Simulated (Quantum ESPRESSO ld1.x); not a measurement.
Values are calculated unless marked as measured or tabulated.
Po65+, 19 electrons, occupied as [Ar] 3d1 (the NIST ground configuration). Level of theory: Dirac Kohn-Sham, revPBE, spin-unpolarised, spherical densities, point nucleus; open shells fill j = l - 1/2 first (ld1.x of Quantum ESPRESSO 7.5).

Radial electron density D(r) = 4 pi r^2 rho(r):

```
   r/bohr * D(r) (the largest magnitude, 147, reaches the edge; | marks zero)
0.0009203 |    *
 0.001142 |     *
 0.001418 |        *
 0.001759 |           *
 0.002184 |              *
  0.00271 |                  *
 0.003363 |                        *
 0.004174 |                             *
 0.005181 |                                   *
 0.006379 |                                        *
 0.007916 |                                            *
 0.009825 |                                             *
  0.01219 |                                             *
  0.01513 |                                          *
  0.01878 |                                        *
  0.02331 |                                        *
  0.02893 |                                            *
  0.03591 |                                                   *
  0.04456 |                                                      *
  0.05531 |                                                 *
  0.06864 |                                     *
  0.08519 |                          *
   0.1057 |                       *
   0.1312 |                          *
   0.1629 |                        *
   0.2021 |              *
   0.2509 |     *
   0.3114 |*
   0.3864 *
   0.4796 *
```

D(r) has 3 maxima, at r = 0.0103, 0.0446, 0.140 bohr, and minima at 0.0208, 0.101 bohr, inside which lie 2.06, 10.68 electrons.

Time and hardware: the run behind this took 0.88 s (wall time) on one thread (processor not recorded).
